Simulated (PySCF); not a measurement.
Si(F)(Cl)(Br)(OH) (BrClFHOSi), SMILES F[Si](Cl)(O)Br. Heavy atoms are numbered as in [OH:1][Si:2]([F:3])([Cl:4])[Br:5]. Hydrogens are named by the atom that carries them.

The structure is a stationary point at B3LYP-D3(BJ)/def2-SVP. This is a generated structure with no PubChem entry under its InChIKey; it may be hypothetical. Other conformers were not sampled.

These are M06-2X/def2-TZVP (PySCF) values and carry that method's errors.

ESP charges are fitted to the potential on shells at 1.4 to 2.0 van der Waals radii. Atomic charges (e), one atom of each kind:

```
atom     ESP fit  Mulliken  meta-Löwdin  Löwdin
-------  -------  --------  -----------  ------
O1 (OH)    -0.49     -0.51        -0.74   -0.09
Si2         0.26      0.81         1.38   -0.64
F3         -0.14     -0.30        -0.50    0.01
Cl4        -0.01     -0.17        -0.26    0.29
Br5        -0.06     -0.19        -0.25    0.23
H on O1     0.44      0.35         0.37    0.20
```

**Question.** Give the Mayer and Wiberg (Löwdin basis) orders of the bonds. (An estimate is asked for; the answer gives what the named calculation found.)

**Answer.** 
| bond | Mayer | Wiberg |
|---|---|---|
| O1–Si2 | 1.25 | 1.73 |
| Si2–F3 | 1.11 | 1.70 |
| Si2–Cl4 | 1.25 | 1.87 |
| Si2–Br5 | 1.18 | 1.78 |
